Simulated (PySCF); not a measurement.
Isomers of C5H9FSe, mass 167.985 u with the commonest isotopes. Level of theory: PBE0-D3(BJ)/def2-SVP geometry optimisation, gas phase (PySCF 2.14.0). One conformer each, none proved a minimum here; rigid rotors.

**Question.** Order these by rotational constant B, largest first.
A. `[CH2:1]=[CH:2][Se:3][CH2:4][C@@H:5]([CH3:6])[F:7]` with C1–C2–Se3–C4 153°, C2–Se3–C4–C5 137°, Se3–C4–C5–C6 64°
B. `[CH3:1][CH2:2][C@@:3]1([F:4])[CH2:5][CH2:6][Se:7]1` with C1–C2–C3–F4 60°, C2–C3–C5–C6 130°, C3–C5–C6–Se7 -10°, C5–C6–Se7–C3 8°, C2–C3–Se7–C6 -130°
C. `[CH2:1]=[CH:2][C@@H:3]([CH2:4][F:5])[Se:6][CH3:7]` with C1–C2–C3–C4 133°, C2–C3–C4–F5 -60°, C2–C3–Se6–C7 67°

**Answer.** B (1495 MHz), C (1180 MHz), A (831.9 MHz).

**Question.** Order these by dipole moment, largest first.
A. `[CH3:1][C@@H:2]1[CH2:3][Se:4][C@@:5]1([CH3:6])[F:7]` with C1–C2–C3–Se4 -150°, C2–C3–Se4–C5 18°, C3–Se4–C5–C6 103°, C1–C2–C5–Se4 150°
B. `[CH3:1][CH2:2][C@@:3]1([F:4])[CH2:5][CH2:6][Se:7]1` with C1–C2–C3–F4 60°, C2–C3–C5–C6 130°, C3–C5–C6–Se7 -10°, C5–C6–Se7–C3 8°, C2–C3–Se7–C6 -130°
C. `[CH2:1]=[CH:2][Se:3][CH2:4][C@@H:5]([CH3:6])[F:7]` with C1–C2–Se3–C4 153°, C2–Se3–C4–C5 137°, Se3–C4–C5–C6 64°
D. `[CH2:1]=[CH:2][C@@H:3]([CH2:4][F:5])[Se:6][CH3:7]` with C1–C2–C3–C4 133°, C2–C3–C4–F5 -60°, C2–C3–Se6–C7 67°

**Answer.** A (2.48 D), B (2.13 D), D (1.64 D), C (0.71 D).

**Question.** Order these by rotational constant C, largest first.
A. `[CH3:1][CH2:2][C@@:3]1([F:4])[CH2:5][CH2:6][Se:7]1` with C1–C2–C3–F4 60°, C2–C3–C5–C6 130°, C3–C5–C6–Se7 -10°, C5–C6–Se7–C3 8°, C2–C3–Se7–C6 -130°
B. `[CH2:1]=[CH:2][Se:3][CH2:4][C@@H:5]([CH3:6])[F:7]` with C1–C2–Se3–C4 153°, C2–Se3–C4–C5 137°, Se3–C4–C5–C6 64°
C. `[CH2:1]=[CH:2][C@@H:3]([CH2:4][F:5])[Se:6][CH3:7]` with C1–C2–C3–C4 133°, C2–C3–C4–F5 -60°, C2–C3–Se6–C7 67°

**Answer.** A (1192 MHz), C (852.5 MHz), B (728.3 MHz).

```json
{"SMILES": "CC[C@@]1(F)CC[Se]1", "point group": "C1", "Ia (u·Å²)": "196.30", "Ib (u·Å²)": "337.98", "Ic (u·Å²)": "423.80", "κ": "-0.56", "μa (D)": "0.10", "μb (D)": "1.20", "μc (D)": "1.75"}
{"SMILES": "C[C@@H]1C[Se][C@@]1(C)F", "point group": "C1", "Ia (u·Å²)": "200.41", "Ib (u·Å²)": "339.12", "Ic (u·Å²)": "429.75", "κ": "-0.53", "μa (D)": "1.62", "μb (D)": "1.53", "μc (D)": "1.09"}
{"SMILES": "C[C@@H]1C[Se][C@]1(C)F", "point group": "C1", "Ia (u·Å²)": "196.96", "Ib (u·Å²)": "333.46", "Ic (u·Å²)": "426.48", "κ": "-0.52", "μa (D)": "1.27", "μb (D)": "0.72", "μc (D)": "1.60"}
{"SMILES": "C=C[Se]C[C@@H](C)F", "point group": "C1", "Ia (u·Å²)": "106.95", "Ib (u·Å²)": "607.46", "Ic (u·Å²)": "693.88", "κ": "-0.95", "μa (D)": "0.69", "μb (D)": "0.09", "μc (D)": "0.15"}
{"SMILES": "C=C[C@@H](CF)[Se]C", "point group": "C1", "Ia (u·Å²)": "209.73", "Ib (u·Å²)": "428.34", "Ic (u·Å²)": "592.82", "κ": "-0.58", "μa (D)": "1.32", "μb (D)": "0.91", "μc (D)": "0.33"}
```

Timing: 5 timed runs behind this (PBE0-D3(BJ)/def2-SVP geometry optimisation; inputs of 16 atoms) took 95 s to 5.9 min of wall time each (median 2.7 min), on one thread of Intel Xeon at 2.5 GHz (where recorded). Some hosts were shared with other jobs.
